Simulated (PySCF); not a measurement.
**A survey of 17O NMR shifts**

A single conformation, relativity neglected, gas phase, one averaged value for each set of equivalent atoms. Shielding tensors at PBE0/pcSseg-1 (GIAO); GFN2-xTB geometry; PySCF 2.14.0 with density-fitted response routines.

Shieldings were converted by a linear fit to measured shifts: 17O (scatter 10.7 ppm rms, 12.2 ppm with the 3 outliers that the fit left out vs liquid water, solution or neat liquid). A few per cent of atoms miss by over 2 rms, more outside the fitted compound classes.

Question: Give the 17O shifts of `C=CC(=C)C(=O)OC`, `COC(=O)c1occ(SC)p1`, `CC(=O)O[Si]1(C#N)[SiH2]C[SiH2]1`, `COC(=O)c1ocpc1SC`, `C=C[C@]1(O)C[Si@@H](O)C1`, `COC(=O)[C@@H]1C=CC1`, `C=CCCC(=O)O[SiH3]`.

Answer: 
```csv
compound,environment,δ (ppm)
[CH2:1]=[CH:2][C:3](=[CH2:4])[C:5](=[O:6])[O:7][CH3:8],O6: ester carbonyl oxygen,361.9
[CH2:1]=[CH:2][C:3](=[CH2:4])[C:5](=[O:6])[O:7][CH3:8],O7: ester alkoxy oxygen,136.3
[CH3:1][O:2][C:3](=[O:4])[c:5]1[o:6][cH:7][c:8]([S:9][CH3:10])[p:11]1,O4: ester carbonyl oxygen,333.7
[CH3:1][O:2][C:3](=[O:4])[c:5]1[o:6][cH:7][c:8]([S:9][CH3:10])[p:11]1,O6: aromatic ring oxygen,288.1
[CH3:1][O:2][C:3](=[O:4])[c:5]1[o:6][cH:7][c:8]([S:9][CH3:10])[p:11]1,O2: ester alkoxy oxygen,121.2
[CH3:1][C:2](=[O:3])[O:4][Si:5]1([C:6]#[N:7])[SiH2:8][CH2:9][SiH2:10]1,O3: carbonyl oxygen,381.8
[CH3:1][C:2](=[O:3])[O:4][Si:5]1([C:6]#[N:7])[SiH2:8][CH2:9][SiH2:10]1,"O4: oxygen bonded to C, Si",167.8
[CH3:1][O:2][C:3](=[O:4])[c:5]1[o:6][cH:7][p:8][c:9]1[S:10][CH3:11],O4: ester carbonyl oxygen,325.6
[CH3:1][O:2][C:3](=[O:4])[c:5]1[o:6][cH:7][p:8][c:9]1[S:10][CH3:11],O6: aromatic ring oxygen,282.9
[CH3:1][O:2][C:3](=[O:4])[c:5]1[o:6][cH:7][p:8][c:9]1[S:10][CH3:11],O2: ester alkoxy oxygen,118.7
[CH2:1]=[CH:2][C@:3]1([OH:4])[CH2:5][Si@@H:6]([OH:7])[CH2:8]1,O4: alcohol oxygen,36.8
[CH2:1]=[CH:2][C@:3]1([OH:4])[CH2:5][Si@@H:6]([OH:7])[CH2:8]1,"O7: oxygen bonded to Si, H",-3.7
[CH3:1][O:2][C:3](=[O:4])[C@@H:5]1[CH:6]=[CH:7][CH2:8]1,O4: ester carbonyl oxygen,347.8
[CH3:1][O:2][C:3](=[O:4])[C@@H:5]1[CH:6]=[CH:7][CH2:8]1,O2: ester alkoxy oxygen,133.0
[CH2:1]=[CH:2][CH2:3][CH2:4][C:5](=[O:6])[O:7][SiH3:8],O6: carbonyl oxygen,372.0
[CH2:1]=[CH:2][CH2:3][CH2:4][C:5](=[O:6])[O:7][SiH3:8],"O7: oxygen bonded to C, Si",138.8
```

Run times: 7 timed runs behind this (PBE0/pcSseg-1 NMR shielding; inputs of 16 to 19 atoms) took 27 s to 3.1 min of wall time each (median 57 s), on one thread of various Arm Neoverse and Intel Xeon processors (where recorded). Some hosts were shared with other jobs.
